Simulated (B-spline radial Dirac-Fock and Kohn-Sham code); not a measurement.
# Diagram lines of Db⁷⁷⁺

System: Db⁷⁷⁺, [Ar] 3d10 (predicted ground configuration).

Level of theory: relaxed Dirac-Fock hole states (ΔSCF) with Breit and QED corrections and a finite nucleus; a radial finite-basis atomic code. A line energy is the difference of two single-hole energies; the list is a selection of electric-dipole transitions between resolved j subshells. Electron correlation is not included.

```csv
line,energy (eV),wavelength (Å)
K-M3,155111.7,0.079932
K-M2,153216.6,0.080921
K-L3,137518.6,0.090158
K-L2,129991.6,0.095379
L1-M3,26100.4,0.47503
L2-M4,25742.7,0.48163
L1-M2,24205.3,0.51222
L2-M1,22793.2,0.54395
L3-M5,18568.7,0.66770
L3-M4,18215.7,0.68065
L3-M1,15266.1,0.81215
```

Values without a named source are computed, but for edge energies of neutral atoms, which are taken from tables.
